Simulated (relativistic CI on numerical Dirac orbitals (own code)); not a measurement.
**The 5f ions of charge 5+**

Computed by Dirac-Coulomb-Breit CI, orbitals from a KLI potential per configuration, a model potential for QED, valence Slater integrals scaled by 0.85 (own radial code, finite nucleus).

Each species is treated in one configuration, given outside its closed core, with all valence electrons in the open shell. Radial values are for the open shell of highest l, unscaled and averaged over j; ζ includes the Breit term. Labels give the leading LS character, summed over repeated terms.

```csv
Ion,Configuration,Its lowest level,LS weight (%),ζ (cm⁻¹),g_J,g√(J(J+1)),F² (cm⁻¹),F⁴ (cm⁻¹)
U⁵⁺,5f,²F°5/2,100,2045,0.856,2.53,,
Np⁵⁺,5f²,³H4,89,2336,0.824,3.68,81770,53690
Pu⁵⁺,5f³,?,?,?,?,?,?,?
Am⁵⁺,5f⁴,⁵I4,80,2964,0.645,2.88,87520,57550
Cm⁵⁺,5f⁵,⁶H°5/2,63,3302,0.435,1.29,90250,59380
Bk⁵⁺,5f⁶,J = 0 (mixed),42,3657,,0.00,92920,61160
Cf⁵⁺,5f⁷,⁸S°7/2,74,4031,1.912,7.59,95510,62900
Es⁵⁺,5f⁸,⁷F6,67,4423,1.429,9.26,98050,64590
Fm⁵⁺,5f⁹,⁶H°15/2,64,4834,1.272,10.16,100500,66260
Md⁵⁺,5f¹⁰,⁵I8,72,5265,1.210,10.27,103000,67880
No⁵⁺,5f¹¹,⁴I°15/2,88,5718,1.183,9.44,105400,69490
Lr⁵⁺,5f¹²,³H6,97,6191,1.160,7.52,107800,71060
```

**Question.** Fill in the row of Pu⁵⁺.

**Answer.** Its lowest level ⁴I°9/2; LS weight (%) 83; ζ (cm⁻¹) 2642; g_J 0.760; g√(J(J+1)) 3.78; F² (cm⁻¹) 84700; F⁴ (cm⁻¹) 55660.

Run times: 12 timed runs behind this needed 0.14 to 0.19 s of wall time each (median 0.16 s), on one thread (processor not recorded).
